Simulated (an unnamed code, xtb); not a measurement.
**A geometry optimisation of CHClFSn with r2SCAN-D4/def2-SVP**

The starting geometry of this gas-phase doublet has its atoms placed at random.

```xyz
5

C     0.6822    1.4630   -0.1166
Cl   -1.6926   -0.7453    0.2709
F    -0.2773   -0.4835    1.0805
Sn    0.0916   -0.5859   -1.7940
H    -0.4139    0.8050   -0.4999
```

Task: One run relaxed it with r2SCAN-D4/def2-SVP. What is a likely outcome?

Result: It ends as a structure given below by its coordinates. Distances that change by over a tenth: C1–H5 (1.33 → 1.11 Å), Cl2–Sn4 (2.73 → 2.41 Å). Contacts that open: Cl2–F3 (1.65 → 4.53 Å), Sn4–H5 (1.97 → 2.98 Å). Contacts that close: C1–F3 (2.48 → 1.33 Å), C1–Sn4 (2.71 → 2.18 Å).

The energy falls by 8.74 eV over 27 steps:

```json
{"step": "1", "E − E(last) (eV)": "8.743"}
{"step": "4", "E − E(last) (eV)": "5.572"}
{"step": "7", "E − E(last) (eV)": "4.059"}
{"step": "10", "E − E(last) (eV)": "2.504"}
{"step": "13", "E − E(last) (eV)": "1.066"}
{"step": "15", "E − E(last) (eV)": "0.671"}
{"step": "18", "E − E(last) (eV)": "0.420"}
{"step": "21", "E − E(last) (eV)": "0.058"}
{"step": "24", "E − E(last) (eV)": "0.004"}
{"step": "27", "E − E(last) (eV)": "0.000"}
```

Final geometry (Å):

```xyz
5

C     0.1866    0.5031    0.1089
Cl   -2.4464   -0.7613   -1.2214
F     1.3721    0.8375    0.6205
Sn   -0.1873   -1.4639   -0.7585
H    -0.5349    1.3379    0.1914
```

From the same start GFN2-xTB reaches the same bonding as this run.

From so rough a start the end depends on the optimiser's path, so another program may land elsewhere. No frequencies were run, so the end isn't proven a minimum. Open shells are spin-unrestricted. Atoms past krypton carry core potentials, without spin–orbit terms. Run with the unnamed code, 3.3 min on 1 thread of Intel(R) Xeon(R) 6975P-C (Granite Rapids) (shared host).
